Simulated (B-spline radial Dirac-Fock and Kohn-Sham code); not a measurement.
X-ray scattering factor of At³⁺

System: At³⁺ in the configuration [Xe] 4f14 5d10 6s2 6p2, inside a Watson sphere of charge -3 and radius 3 Å (a model of the Madelung potential; inside it an electron's potential energy is raised by 14.4 eV).

Calculated with a radial finite-basis atomic code, using Dirac-Fock densities. f₀ is the Fourier transform of the spherical electron density, S the Waller-Hartree incoherent function, and s = sin θ/λ.

```
s (Å⁻¹)      f₀       S
      0  82.000   0.000
   0.05  81.152   0.908
    0.1  78.810   3.188
   0.15  75.461   5.984
    0.2  71.633   8.727
   0.25  67.716  11.248
    0.3  63.926  13.582
   0.35  60.347  15.798
    0.4  57.006  17.944
   0.45  53.903  20.033
    0.5  51.033  22.062
    0.6  45.956  25.925
    0.7  41.659  29.503
    0.8  37.980  32.735
    0.9  34.760  35.573
      1  31.882  38.045
    1.1  29.278  40.234
    1.2  26.918  42.223
    1.4  22.907  45.812
    1.6  19.822  49.042
    1.8  17.559  51.992
      2  15.920  54.694
    2.5  13.226  60.312
      3  11.089  64.340
    3.5   9.118  67.227
      4   7.499  69.425
      5   5.544  72.637
      6   4.635  74.864
```

f₀ starts at the number of electrons, 82, and has fallen to half at s ≈ 0.72 Å⁻¹. The sum of ⟨r²⟩ over the electrons is 47.00 bohr².
